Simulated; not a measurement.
Values are calculated unless marked as measured or tabulated.
Bh, configuration [Rn] 5f14 6d5 7s2.

Code: a radial shooting solver on a logarithmic mesh with Libxc functionals. Model: non-relativistic Kohn-Sham, exchange-only LDA, spin-polarised, spherical densities, point nucleus; open shells are filled with parallel spins first (spin-orbit coupling, left out, can overturn this in heavy ions); relativity is left out, which matters for an element this heavy.

Energy parts (hartree):
part                   energy
total             -36715.8622
kinetic            36715.8622
electron-nucleus  -87121.0831
Hartree            14223.8408
exchange            -534.4822

Orbitals (lengths in bohr, moments of r in powers of bohr; r(90%) holds 90 % of the orbital's charge):
1s up: occ. 1; eigenvalue (hartree) -5049.243; r(90%) 0.0251
1s down: occ. 1; eigenvalue (hartree) -5049.242; r(90%) 0.0251
2s up: occ. 1; eigenvalue (hartree) -903.0767; r(90%) 0.0899
2s down: occ. 1; eigenvalue (hartree) -903.0715; r(90%) 0.0899
2p up: occ. 3; eigenvalue (hartree) -878.3264; r(90%) 0.0796
2p down: occ. 3; eigenvalue (hartree) -878.3220; r(90%) 0.0796
3s up: occ. 1; eigenvalue (hartree) -239.2035; r(90%) 0.210
3s down: occ. 1; eigenvalue (hartree) -239.2012; r(90%) 0.210
3p up: occ. 3; eigenvalue (hartree) -226.6377; r(90%) 0.203
3p down: occ. 3; eigenvalue (hartree) -226.6355; r(90%) 0.203
3d up: occ. 5; eigenvalue (hartree) -203.0733; r(90%) 0.181
3d down: occ. 5; eigenvalue (hartree) -203.0700; r(90%) 0.181
4s up: occ. 1; eigenvalue (hartree) -65.34912; r(90%) 0.426
4s down: occ. 1; eigenvalue (hartree) -65.34530; r(90%) 0.426
4p up: occ. 3; eigenvalue (hartree) -59.23244; r(90%) 0.427
4p down: occ. 3; eigenvalue (hartree) -59.22845; r(90%) 0.427
4d up: occ. 5; eigenvalue (hartree) -47.72220; r(90%) 0.425
4d down: occ. 5; eigenvalue (hartree) -47.71769; r(90%) 0.425
4f up: occ. 7; eigenvalue (hartree) -31.52348; r(90%) 0.408
4f down: occ. 7; eigenvalue (hartree) -31.51933; r(90%) 0.408
5s up: occ. 1; eigenvalue (hartree) -15.02786; r(90%) 0.837
5s down: occ. 1; eigenvalue (hartree) -15.01958; r(90%) 0.836
5p up: occ. 3; eigenvalue (hartree) -12.42302; r(90%) 0.867
5p down: occ. 3; eigenvalue (hartree) -12.41445; r(90%) 0.866
5d up: occ. 5; eigenvalue (hartree) -7.72218; r(90%) 0.944
5d down: occ. 5; eigenvalue (hartree) -7.71197; r(90%) 0.943
6s up: occ. 1; eigenvalue (hartree) -2.20481; r(90%) 1.85
6s down: occ. 1; eigenvalue (hartree) -2.11805; r(90%) 1.83
5f up: occ. 7; eigenvalue (hartree) -1.87659; r(90%) 1.21
5f down: occ. 7; eigenvalue (hartree) -1.85519; r(90%) 1.19
6p up: occ. 3; eigenvalue (hartree) -1.42196; r(90%) 2.07
6p down: occ. 3; eigenvalue (hartree) -1.32089; r(90%) 2.05
6d up: occ. 5; eigenvalue (hartree) -0.28213; r(90%) 3.11
7s up: occ. 1; eigenvalue (hartree) -0.16390; r(90%) 5.30
6d down: occ. 0; eigenvalue (hartree) -0.16330; r(90%) 3.36
7s down: occ. 1; eigenvalue (hartree) -0.10781; r(90%) 6.31

The highest occupied level is 7s down at -2.934 eV. The configuration is held as typed, so some empty levels lie below it. The density falls to 0.001 e/bohr^3 at r = 5.08 bohr. Spin moment in Bohr magnetons: 5.

Time and hardware: the calculation behind this took 0.51 s on one thread (processor not recorded).
